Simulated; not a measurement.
A set of 12 reactions (isomerisation), with CCSD(T)/CBS values in kJ/mol:

| reaction | ΔE |
| --- | --- |
| `C[SiH2][SiH2][AlH2]` → `[CH3][Al]([SiH3])[SiH3]` | -3.4 |
| `CS[SiH](C)S` → `CCSS[SiH3]` | 134.0 |
| `C[C]1(C)[O][AlH]1` → `O[C]1([AlH2])CC1` | 106.7 |
| `N[CH]([SiH3])[GeH3]` → `[NH2][GeH2][CH2][SiH3]` | -105.1 |
| `C#[C][GeH]([CH3])[CH3]` → `[CH3][GeH2][C]1=CC1` | 123.9 |
| `C=CNC(=C)S` → `C/C(C=S)=C/N` | -57.0 |
| `OB1C=C1[SiH3]` → `B/C=C1\O[SiH2]1` | 147.2 |
| `C=C=C(C)C` → `C=C=CCC` | 11.1 |
| `F[C@@H]1CC[C@H]1F` → `C/C=C/C(F)F` | -29.9 |
| `[GeH3][CH]1[CH2][GaH]1` → `C=[CH][GaH][GeH3]` | -77.5 |
| `O[CH]([SiH3])[SnH3]` → `[CH3][SnH2][SiH2]O` | -229.1 |
| `[CH3][SbH][CH2]N` → `CC[NH][SbH2]` | 5.0 |

Program: an electronic-structure code. Geometries: PBE0-D4/def2-TZVP. ΔE: electronic, gas phase. CCSD(T)/CBS is the MP2 limit (def2-TZVPP, def2-QZVPP) plus CCSD(T) − MP2 in def2-TZVPP, frozen cores. Double bonds are as drawn, so ΔE can hold a change between cis and trans. Functionals use def2-TZVPP. B3LYP here is the variant with VWN-RPA as its local correlation; programs differ in this. def2 core potentials past Kr. For Ga, Ge, Sb, Sn outer-core shells are correlated without core-valence functions, which leaves a few kJ/mol of doubt a bond. Scalar relativity is left out up to krypton. Each species was taken in one conformer, which may not be the lowest.

Task: Give the mean, mean absolute and largest difference (level minus CCSD(T)/CBS, kJ/mol) for: PBE-D4, PBE0-D4, B3LYP-D4, ωB97X-V, ωB97M-V, B2PLYP, r2SCAN, PBE0, B3LYP, HF/def2-TZVPP, MP2/def2-TZVPP, SCS-MP2/def2-TZVPP, CCSD(T)/def2-TZVPP, SCS-MP2/def2-QZVPP. (Best estimate.)

Result: the program gave:
```csv
level,mean,mean absolute,largest
PBE-D4,-1.3,9.6,-29.6
PBE0-D4,-1.7,6.3,-28.9
B3LYP-D4,-2.4,4.7,-11.5
ωB97X-V,-2.6,8.4,-20.0
ωB97M-V,-0.2,4.5,-10.1
B2PLYP,-3.1,3.4,-8.5
r2SCAN,-2.7,4.6,-17.7
PBE0,-2.7,6.1,-29.1
B3LYP,-4.5,5.4,-14.0
HF/def2-TZVPP,-7.7,14.9,-56.1
MP2/def2-TZVPP,-0.6,3.9,-9.1
SCS-MP2/def2-TZVPP,-1.9,3.6,-16.3
CCSD(T)/def2-TZVPP,-1.0,2.7,-10.3
SCS-MP2/def2-QZVPP,-1.5,2.9,-12.3
```

The largest T1 diagnostic in the set is 0.016, for `C/C(C=S)=C/N` (customary mark 0.02).

CCSD(T)/CBS is a level of theory with its own doubt, and the functionals carry their triple-zeta basis error, so these figures describe this set and don't rank the functionals.

Wall times of runs on species here (10 to 13 atoms): PBE-D4/def2-TZVPP single point (24 runs), 1.1 to 17 s each on 2 to 4 threads, plus one NVIDIA H100 GPU for 3 of the runs; wB97X-V/def2-TZVPP single point (24 runs), 2.4 to 22 s each on 2 to 4 threads, plus one NVIDIA H100 GPU for 3 of the runs; MP2/def2-QZVPP single point (24 runs), 6.5 to 70 s each on 2 to 4 threads, plus one NVIDIA H100 GPU for 2 of the runs; CCSD(T)/def2-TZVPP single point (24 runs), 4.3 s to 22 min each on 2 to 4 threads, plus one NVIDIA H100 GPU for 3 of the runs. They ran on various AMD EPYC, Arm Neoverse and Intel Xeon processors (where recorded). Some hosts and some GPUs were shared, so the times are rough. The program was a development build.
